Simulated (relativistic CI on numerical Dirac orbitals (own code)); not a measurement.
## Radial parameters of Cf4+

Calculated at this level of theory: Dirac-Coulomb-Breit CI, separate exchange-only KLI orbitals for each configuration, model QED, valence Slater integrals scaled by 0.85, P86 correlation energy added to each configuration (own radial code, finite nucleus).

Slater integrals F^k, G^k are unscaled and averaged over j, outside the closed core [Xe] 4f14 5d10 6s2; ζ comes from projecting the Hamiltonian with its Breit term on Σ l·s of the shell.

- 5f8 6p6: F^2(5f,5f) = 91825, F^4(5f,5f) = 60189, F^6(5f,5f) = 44269, ζ(5f) = 3804.2 cm⁻¹; <r>(5f) = 1.087, <r^2>(5f) = 1.407 (bohr units).
- 5f7 6p6 7s: F^2(5f,5f) = 94946, F^4(5f,5f) = 62482, F^6(5f,5f) = 46049, ζ(5f) = 4024.4, G^3(5f,7s) = 5641.4 cm⁻¹; <r>(5f) = 1.057, <r^2>(5f) = 1.32, <r>(7s) = 2.775, <r^2>(7s) = 8.524 (bohr units).
- 5f9 6p5: F^2(5f,5f) = 90172, F^4(5f,5f) = 58989, F^6(5f,5f) = 43342, ζ(5f) = 3584.9, F^2(5f,6p) = 64037, G^2(5f,6p) = 41616, G^4(5f,6p) = 30962, ζ(6p) = 79628 cm⁻¹; <r>(5f) = 1.105, <r^2>(5f) = 1.457, <r>(6p) = 1.553, <r^2>(6p) = 2.707 (bohr units).

Averages of the first 4 configurations, taken without configuration mixing, which lowers the lowest level and can move excited configurations by several eV; other configurations of the list can lie among them:

```json
{"Configuration": "5f8 6p6", "Parity": "even", "States": "3003", "Average energy above the lowest level (eV)": "8.2"}
{"Configuration": "5f7 6p6 7s", "Parity": "odd", "States": "6864", "Average energy above the lowest level (eV)": "25.4"}
{"Configuration": "5f9 6p5", "Parity": "even", "States": "12012", "Average energy above the lowest level (eV)": "28.7"}
{"Configuration": "5f7 6p6 8s", "Parity": "odd", "States": "6864", "Average energy above the lowest level (eV)": "42.8"}
```

A run of the calculation behind this needed 2.9 s of wall time on one thread (processor not recorded).
